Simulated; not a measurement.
`CO[SiH](Cl)O[SiH3]` + NH₃ → `CO[SiH](N)O[SiH3]` + HCl  (ligand exchange at the Si–Cl bond)

Computed with an electronic-structure code on PBE0-D4/def2-TZVP structures; ΔE is electronic, products minus reactants. CCSD(T)/CBS is the MP2 limit (def2-TZVPP, def2-QZVPP) plus CCSD(T) − MP2 in def2-TZVPP, frozen cores. This one scheme is used for every species. DFT in def2-TZVPP. B3LYP here is the variant with VWN-RPA as its local correlation; programs differ in this. One conformer a species, not always the lowest.

Question: Is it downhill or uphill in electronic energy at CCSD(T)/CBS, and by how much? (Best estimate.)

Answer: The calculation gave: Uphill: ΔE = +43.1 kJ/mol.

Question: What do these levels give: B3LYP-D4, ωB97M-V, PBE, r2SCAN, PBE0, HF/def2-TZVPP, HF/def2-QZVPP, MP2/def2-QZVPP, SCS-MP2/def2-QZVPP, HF/CBS(def2), MP2/CBS(def2), CCSD/CBS(def2)? (An estimate is asked.)

Answer: The calculation gave: B3LYP-D4 42.4, ωB97M-V 42.8, PBE 46.1, r2SCAN 45.8, PBE0 45.2, HF/def2-TZVPP 43.5, HF/def2-QZVPP 43.4, MP2/def2-QZVPP 45.5, SCS-MP2/def2-QZVPP 43.9, HF/CBS(def2) 43.4, MP2/CBS(def2) 47.1, CCSD/CBS(def2) 42.4 kJ/mol.

Largest T1 diagnostic among the species: 0.011.

Wall-clock times of runs on species here: PBE0-D4/def2-TZVP relaxation (4 runs), 0.65 to 98 s each. They ran on 2 threads of AMD EPYC 7R13 (where recorded), plus one NVIDIA H100 GPU for 2 of the runs. Some shared hosts and GPUs; development build.
